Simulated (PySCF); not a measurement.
Members of one series of related molecules.

All values: PBE0/pcSseg-1 (PySCF) at GFN2-xTB geometries, gas phase, one conformer each.

(1) Rank by LUMO energy, lowest first.
A. `CS/C(=C\C(C)C)[SiH2]F`
B. `C=CC/C=C(/[SiH2]F)SC`
C. `CS/C(=C/C(F)(F)F)[SiH2]F`
D. `C=C/C=C(/[SiH2]F)SC`

## Answers

(1) D (-1.52 eV), C (-1.34 eV), B (-0.53 eV), A (-0.28 eV).

All values together:

```json
{"SMILES": "C=C([SiH2]F)SC", "change": "parent", "formula": "C3H7FSSi", "μ (D)": "2.19", "HOMO (eV)": "-6.50", "LUMO (eV)": "-0.35", "lowest IAO charge (e)": "-0.539 (F)", "highest IAO charge (e)": "+1.105 (Si)", "lowest Hirshfeld charge (e)": "-0.201 (F)", "highest Hirshfeld charge (e)": "+0.422 (Si)"}
{"SMILES": "C=CC/C=C(/[SiH2]F)SC", "change": "H on C replaced by allyl", "formula": "C6H11FSSi", "μ (D)": "1.84", "HOMO (eV)": "-6.35", "LUMO (eV)": "-0.53", "lowest IAO charge (e)": "-0.538 (F)", "highest IAO charge (e)": "+1.087 (Si)", "lowest Hirshfeld charge (e)": "-0.199 (F)", "highest Hirshfeld charge (e)": "+0.411 (Si)"}
{"SMILES": "CS/C(=C\\C[SiH3])[SiH2]F", "change": "H on C replaced by CH2SiH3", "formula": "C4H11FSSi2", "μ (D)": "1.81", "HOMO (eV)": "-6.24", "LUMO (eV)": "-0.43", "lowest IAO charge (e)": "-0.540 (C/F)", "highest IAO charge (e)": "+1.086 (Si)", "lowest Hirshfeld charge (e)": "-0.200 (F)", "highest Hirshfeld charge (e)": "+0.408 (Si)"}
{"SMILES": "CS/C(=C\\C(C)C)[SiH2]F", "change": "H on C replaced by iPr", "formula": "C6H13FSSi", "μ (D)": "1.65", "HOMO (eV)": "-6.24", "LUMO (eV)": "-0.28", "lowest IAO charge (e)": "-0.539 (F)", "highest IAO charge (e)": "+1.085 (Si)", "lowest Hirshfeld charge (e)": "-0.199 (F)", "highest Hirshfeld charge (e)": "+0.410 (Si)"}
{"SMILES": "C=C/C=C(/[SiH2]F)SC", "change": "H on C replaced by vinyl", "formula": "C5H9FSSi", "μ (D)": "0.94", "HOMO (eV)": "-6.10", "LUMO (eV)": "-1.52", "lowest IAO charge (e)": "-0.544 (F)", "highest IAO charge (e)": "+1.072 (Si)", "lowest Hirshfeld charge (e)": "-0.201 (F)", "highest Hirshfeld charge (e)": "+0.414 (Si)"}
{"SMILES": "CS/C(=C/C(F)(F)F)[SiH2]F", "change": "H on C replaced by CF3", "formula": "C4H6F4SSi", "μ (D)": "2.73", "HOMO (eV)": "-7.02", "LUMO (eV)": "-1.34", "lowest IAO charge (e)": "-0.538 (F)", "highest IAO charge (e)": "+1.094 (Si)", "lowest Hirshfeld charge (e)": "-0.201 (F)", "highest Hirshfeld charge (e)": "+0.402 (Si)"}
```

Conformers: `[CH2:1]=[C:2]([SiH2:3][F:4])[S:5][CH3:6]` with C1–C2–Si3–F4 1°, C1–C2–S5–C6 0°; `[CH2:1]=[CH:2][CH2:3]/[CH:4]=[C:5](/[SiH2:6][F:7])[S:8][CH3:9]` with C1–C2–C3–C4 126°, C2–C3–C4–C5 135°, C4–C5–Si6–F7 -2°, C4–C5–S8–C9 -157°; `[CH3:1][S:2]/[C:3](=[CH:4]\[CH2:5][SiH3:6])[SiH2:7][F:8]` with C1–S2–C3–C4 -154°, C3–C4–C5–Si6 -96°, S2–C3–Si7–F8 171°; `[CH3:1][S:2]/[C:3](=[CH:4]\[CH:5]([CH3:6])[CH3:7])[SiH2:8][F:9]` with C1–S2–C3–C4 158°, C3–C4–C5–C6 99°, S2–C3–Si8–F9 -172°; `[CH2:1]=[CH:2]/[CH:3]=[C:4](/[SiH2:5][F:6])[S:7][CH3:8]` with C1–C2–C3–C4 -178°, C3–C4–Si5–F6 122°, C3–C4–S7–C8 -169°; `[CH3:1][S:2]/[C:3](=[CH:4]/[C:5]([F:6])([F:7])[F:8])[SiH2:9][F:10]` with C1–S2–C3–C4 1°, S2–C3–Si9–F10 16°.

Q: Give the shifts from the parent, `C=C([SiH2]F)SC`.

A: 
```json
{"SMILES": "C=CC/C=C(/[SiH2]F)SC", "change in μ (D)": "-0.35", "change in HOMO (eV)": "+0.15", "change in LUMO (eV)": "-0.18"}
{"SMILES": "CS/C(=C\\C[SiH3])[SiH2]F", "change in μ (D)": "-0.38", "change in HOMO (eV)": "+0.26", "change in LUMO (eV)": "-0.08"}
{"SMILES": "CS/C(=C\\C(C)C)[SiH2]F", "change in μ (D)": "-0.54", "change in HOMO (eV)": "+0.26", "change in LUMO (eV)": "+0.07"}
{"SMILES": "C=C/C=C(/[SiH2]F)SC", "change in μ (D)": "-1.25", "change in HOMO (eV)": "+0.40", "change in LUMO (eV)": "-1.17"}
{"SMILES": "CS/C(=C/C(F)(F)F)[SiH2]F", "change in μ (D)": "+0.54", "change in HOMO (eV)": "-0.52", "change in LUMO (eV)": "-0.99"}
```

Timing: 6 timed runs behind this (PBE0/pcSseg-1 NMR shielding; inputs of 13 to 22 atoms) needed 17 to 79 s of wall time each (median 48 s), on one thread of various Arm Neoverse and Intel Xeon processors. The hosts were shared with other jobs.
